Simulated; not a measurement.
All-electron atom: Es8+ in [Rn] 5f5. All-electron calculation, Dirac Kohn-Sham, BLYP, spin-unpolarised, spherical densities, finite nucleus; open shells are shared between the two j in proportion to 2j + 1; Fermi nuclear charge, rms radius 5.85 fm (estimated from 0.836 A^(1/3) + 0.57 fm). Program: a radial shooting solver on a logarithmic mesh with Libxc functionals.

Spin-orbit splittings of the eigenvalues, e(l+1/2) - e(l-1/2), with zeta = 2 splitting/(2l+1) and mean radii in bohr:

| shell | occ. | splitting (eV) | zeta (eV) | <r> j=l-1/2 | <r> j=l+1/2 |
|---|---|---|---|---|---|
| 2p | 6 | 5550 | 3700 | 0.04025 | 0.05148 |
| 3p | 6 | 1303 | 868.7 | 0.1229 | 0.1430 |
| 3d | 10 | 252.3 | 100.9 | 0.1227 | 0.1285 |
| 4p | 6 | 352.4 | 235.0 | 0.2808 | 0.3192 |
| 4d | 10 | 62.94 | 25.18 | 0.3131 | 0.3242 |
| 4f | 14 | 17.39 | 4.970 | 0.3072 | 0.3125 |
| 5p | 6 | 91.95 | 61.30 | 0.5930 | 0.6707 |
| 5d | 10 | 14.07 | 5.627 | 0.7275 | 0.7524 |
| 5f | 5 | 2.500 | 0.7144 | 0.9340 | 0.9499 |
| 6p | 6 | 20.46 | 13.64 | 1.264 | 1.428 |
| 6d | 0 | 2.623 | 1.049 | 1.692 | 1.742 |

Time and hardware: the calculation behind this needed 0.29 s on one thread (processor not recorded).
